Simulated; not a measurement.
Se4+, 30 electrons, occupied as [Ar] 3d10 4s2. Method: scalar-relativistic Kohn-Sham, PBEsol, spin-polarised, spherical densities, finite nucleus; Fermi nuclear charge, rms radius 4.14 fm; computed with a radial shooting solver on a logarithmic mesh with Libxc functionals.

Local quantities along the radius. ELF = 1/(1 + alpha^2) is the electron localisation function; alpha = (tau - tau_W)/tau_unif compares the Pauli kinetic energy density with that of the uniform gas (summed over spins). tau is taken from the large components.

```
   r/bohr * ELF (the largest magnitude, 1, reaches the edge; | marks zero)
 0.002183 |                                                      *
 0.002501 |                                                      *
 0.002842 |                                                      *
  0.00323 |                                                      *
 0.003701 |                                                      *
 0.004207 |                                                      *
 0.004819 |                                                      *
 0.005477 |                                                      *
 0.006275 |                                                      *
 0.007132 |                                                      *
 0.008106 |                                                      *
 0.009287 |                                                      *
  0.01056 |                                                      *
  0.01209 |                                                      *
  0.01374 |                                                      *
  0.01562 |                                                      *
   0.0179 |                                                      *
  0.02034 |                                                     *
   0.0233 |                                                     *
  0.02649 |                                                    *
   0.0301 |                                                   *
  0.03449 |                                                *
   0.0392 |                                           *
  0.04491 |                                   *
  0.05104 |                         *
  0.05848 |                  *
  0.06646 |               *
  0.07554 |                *
  0.08654 |                     *
  0.09836 |                            *
   0.1127 |                                    *
   0.1281 |                                         *
   0.1456 |                                           *
   0.1668 |                                          *
   0.1895 |                                     *
   0.2172 |                           *
   0.2468 |                 *
   0.2828 |            *
   0.3214 |               *
   0.3653 |                        *
   0.4185 |                                  *
   0.4756 |                                        *
   0.5449 |                                          *
   0.6193 |                                         *
   0.7039 |                                      *
   0.8064 |                               *
   0.9166 |                      *
     1.05 |              *
    1.193 |          *
    1.356 |           *
    1.554 |                  *
    1.766 |                             *
    2.024 |                                       *
      2.3 |                                             *
    2.635 |                                                *
    2.995 |                                                 *
    3.404 |                                                 *
      3.9 |                                                *
    4.432 |                                           *
    5.078 |                                *
```

On this mesh the ELF has minima near r = 0.066, 0.28, 1.2 bohr, which separate the shells, and maxima near 0.15 (0.79), 0.54 (0.78), 3.0 (0.91).

Cost: the run behind this took 0.22 s (wall time) on one thread (processor not recorded).
